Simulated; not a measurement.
The numbers below are computed, except where a source is named.
All-electron atom: At76+ in [He] 2s2 2p5. Code: a radial shooting solver on a logarithmic mesh with Libxc functionals. Model: scalar-relativistic Kohn-Sham, r2SCAN, spin-polarised, spherical densities, finite nucleus; open shells are filled with parallel spins first (spin-orbit coupling, left out, can overturn this in heavy ions); meta-GGA in the generalised Kohn-Sham scheme; Fermi nuclear charge, rms radius 5.5391 fm.

Normalised radial functions P(r) = r R(r), r in bohr:

r	1s up	1s down	2p up
0.001142	2.7371	2.7376	0.0377
0.001511	3.3067	3.3074	0.0594
0.001999	3.9541	3.9549	0.0935
0.002645	4.6649	4.6658	0.1468
0.003528	5.4278	5.4289	0.2326
0.004668	6.1407	6.1419	0.3613
0.006176	6.7343	6.7355	0.5551
0.008171	7.0878	7.0889	0.8394
0.01081	7.0654	7.0663	1.2406
0.01431	6.5553	6.5557	1.7761
0.01893	5.5326	5.5323	2.4347
0.02525	4.0768	4.0760	3.1679
0.0334	2.5607	2.5593	3.7770
0.0442	1.2919	1.2910	4.0538
0.05848	0.4878	0.4875	3.7851
0.07737	0.1256	0.1256	2.9396
0.1024	0.0195	0.0195	1.7893
0.1355	0.0016	0.0016	0.7888
0.1807	0.0000	0.0000	0.2173

1s up: eigenvalue -103898 eV, 0 radial nodes, <r> = 0.0153 bohr, 90 % of the charge inside 0.0281 bohr. 1s down: eigenvalue -103871 eV, 0 radial nodes, <r> = 0.0153 bohr, 90 % of the charge inside 0.0281 bohr. 2p up: eigenvalue -22227 eV, 0 radial nodes, <r> = 0.0574 bohr, 90 % of the charge inside 0.0933 bohr.

The calculation behind this took 0.06 s of wall time on one thread (processor not recorded).
